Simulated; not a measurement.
# Molecular dynamics of BBrF$_{2}$H$_{4}$Si

Input:

```yaml
crystal:
  periodic: [false, false, false]
  atoms:
    - { symbol: B, position_ang: [-0.895286, -0.496655, -0.297743] }
    - { symbol: Br, position_ang: [0.007941, -0.633099, -2.57854] }
    - { symbol: F, position_ang: [-1.007025, -1.75393, 0.113741] }
    - { symbol: F, position_ang: [-1.968346, 0.279759, -0.388655] }
    - { symbol: H, position_ang: [0.266078, -0.106465, -0.940702] }
    - { symbol: Si, position_ang: [0.7082, 0.532272, 0.799942] }
    - { symbol: H, position_ang: [1.964881, -0.25508, 0.862559] }
    - { symbol: H, position_ang: [-0.013772, 0.513223, 2.103994] }
    - { symbol: H, position_ang: [0.937229, 1.919876, 0.325404] }
basis:
  gaussian: { orbitals: def2-SVP }
hamiltonian:
  xc: b3lyp
  dispersion: d4
md:
  timestep: 0.5
  n_steps: 150
  ensemble: nve
  temperature: 300.0
  initial_velocities: maxwell_boltzmann
  seed: 11706
```

Run as:

```bash
$ dft run input.yaml --threads 2 --pin off --max-ram 3072MiB --backend cpu --events-out ev --progress --plain --runs-dir out
```

It starts at the highest image of a converged band. Of that band: Neighbouring images differ by up to 1.4 eV, so the band resolves the path poorly. A vibrational analysis at the climbing image gives one clearly imaginary mode, 767i cm⁻¹: a first-order saddle point.

Output, in part (step lines, the closing report, with atoms numbered from 0):

```
md step     0: t =     0.00 fs  T =   300.0 K  F+E_penalty+E_count = -84087.10278379 eV  E_kin = 0.271446 eV  conserved = -84086.83133779 eV  (25 SCF iters)
[... lines left out ...]
Total energy: -84088.18417820 eV, -3090.1837715306 hartree
Atom 0 at    -1.202425    -0.791279    -0.841856 Å, force     1.432722     0.133893    -3.206635 eV/Å
Atom 1 at    -0.157318    -0.684968    -2.523659 Å, force     0.237548     0.133151     0.066226 eV/Å
Atom 2 at    -0.975492    -1.986803    -0.317227 Å, force    -1.461531     1.263989     1.328024 eV/Å
Atom 3 at    -1.992654     0.276819    -0.804090 Å, force    -0.233904    -1.507418     1.828707 eV/Å
Atom 4 at     2.172327     0.192315     0.470198 Å, force     0.595687    -0.299918    -0.244584 eV/Å
Atom 5 at     1.233322     0.899361     1.326530 Å, force    -0.585238     0.246110    -0.188180 eV/Å
Atom 6 at     1.494822     0.649699     2.772026 Å, force    -0.048663     0.057725    -0.055861 eV/Å
Atom 7 at    -0.107374     0.371018     0.915792 Å, force    -0.019818     0.004811     0.270364 eV/Å
Atom 8 at     1.221348     2.346401     0.958826 Å, force     0.083197    -0.032341     0.201938 eV/Å
Dipole moment:    -0.011520     0.060243     0.378263 e Å
```

The steps, from the saved trajectory:

| time (fs) | T (K) | potential energy less start (eV) | conserved less start (meV/atom) |
| --- | --- | --- | --- |
| 0.0 | 300 | 0.000 | 0.00 |
| 2.5 | 211 | 0.081 | 0.08 |
| 5.0 | 156 | 0.131 | 0.11 |
| 7.5 | 221 | 0.072 | 0.03 |
| 10.0 | 175 | 0.114 | 0.06 |
| 12.5 | 148 | 0.138 | 0.12 |
| 15.0 | 295 | 0.005 | 0.02 |
| 17.5 | 346 | -0.041 | 0.07 |
| 20.0 | 444 | -0.129 | 0.12 |
| 22.5 | 721 | -0.381 | 0.01 |
| 25.0 | 887 | -0.531 | 0.02 |
| 27.5 | 988 | -0.622 | 0.08 |
| 30.0 | 1154 | -0.773 | -0.04 |
| 32.5 | 1088 | -0.712 | 0.08 |
| 35.0 | 1103 | -0.725 | 0.09 |
| 37.5 | 1259 | -0.867 | 0.00 |
| 40.0 | 1305 | -0.909 | 0.08 |
| 42.5 | 1446 | -1.037 | 0.03 |
| 45.0 | 1523 | -1.107 | -0.04 |
| 47.5 | 1380 | -0.976 | 0.11 |
| 50.0 | 1444 | -1.034 | 0.10 |
| 52.5 | 1725 | -1.289 | 0.01 |
| 55.0 | 1907 | -1.454 | 0.01 |
| 57.5 | 1977 | -1.517 | 0.04 |
| 60.0 | 1987 | -1.527 | 0.01 |
| 62.5 | 1907 | -1.454 | 0.07 |
| 65.0 | 1905 | -1.452 | 0.04 |
| 67.5 | 1884 | -1.433 | 0.00 |
| 70.0 | 1707 | -1.272 | 0.06 |
| 72.5 | 1555 | -1.135 | 0.08 |
| 75.0 | 1495 | -1.081 | 0.04 |

All steps were run. The conserved energy stayed within 0.13 meV per atom of its start (net change 0.036 meV per atom), so the integration is sound. The system heated up, since it started high on the potential surface and ran downhill. A run of 0.075 ps of so small a system gives no equilibrium averages. The orbitals stay closed-shell, which can raise the energy where a bond breaks towards radicals; this wasn't checked here.

The step under study would form B1–Si6, Br2–H5 and break B1–Br2, H5–Si6. These pairs go: B1–Si6 2.20 → 3.67 Å, Br2–H5 1.74 → 3.89 Å, B1–Br2 2.46 → 1.98 Å, H5–Si6 1.91 → 1.45 Å. In the last frame they stand as before the step (other bonds may differ from the relaxed reactants and products). Also parted: B1–H5 1.38 → 3.75 Å. It ends as BBrF2 + H4Si. Pairs count as bonded within 1.25 times the sum of covalent radii (0.12 Å more for H–H).

Last frame:

```xyz
9
Properties=species:S:1:pos:R:3
B -1.202 -0.791 -0.842
Br -0.157 -0.685 -2.524
F -0.976 -1.987 -0.317
F -1.993 0.277 -0.804
H 2.172 0.192 0.470
Si 1.233 0.899 1.327
H 1.495 0.650 2.772
H -0.107 0.371 0.916
H 1.221 2.346 0.959
```

Time of the run: 8.9 min on 2 threads of Arm Neoverse V1, with other jobs on the host, peak memory 0.27 GiB.
